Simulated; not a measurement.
The astatine ion At3+, 82 electrons, occupied as [Hg] 6p2. Calculated with a radial shooting solver on a logarithmic mesh with Libxc functionals: scalar-relativistic Kohn-Sham, LDA (Slater exchange, Perdew-Wang correlation), spin-polarised, spherical densities, finite nucleus; open shells are filled with parallel spins first (spin-orbit coupling, left out, can overturn this in heavy ions); Fermi nuclear charge, rms radius 5.5391 fm.

Normalised radial functions P(r) = r R(r), r in bohr:

```
   r/bohr * 5p up, o 5p down, + 6s up (the largest magnitude, 1.24, reaches the edge; | marks zero, & curves that meet)
 0.001079                             &+
 0.001689                             &+
 0.002644                             & +
 0.004105                             |&+
 0.006425                             |&+
  0.01006                             | +&
  0.01574                             |+   &
  0.02464                           + |      &
  0.03856                          +  |      &
  0.06036                           + | &
  0.09447                     &       |  +
   0.1479                    &        |   +
   0.2314                        +    |        &
   0.3622                         +   |            &
   0.5669              &              |        +
   0.8874  &                          | +
    1.389            +    &           |
    2.174             +             & |
    3.402                         +   &
    5.325                             &
```

5p up: eigenvalue -147.24 eV, 3 radial nodes at r = 0.0662, 0.190, 0.459 bohr, <r> = 0.894 bohr, 90 % of the charge inside 1.28 bohr. 5p down: eigenvalue -147.08 eV, 3 radial nodes at r = 0.0662, 0.190, 0.459 bohr, <r> = 0.893 bohr, 90 % of the charge inside 1.28 bohr. 6s up: eigenvalue -48.236 eV, 5 radial nodes at r = 0.0176, 0.0715, 0.184, 0.411, 0.928 bohr, <r> = 1.85 bohr, 90 % of the charge inside 2.63 bohr.

Timing: the calculation behind this needed 0.31 s (wall time) on one thread (processor not recorded).
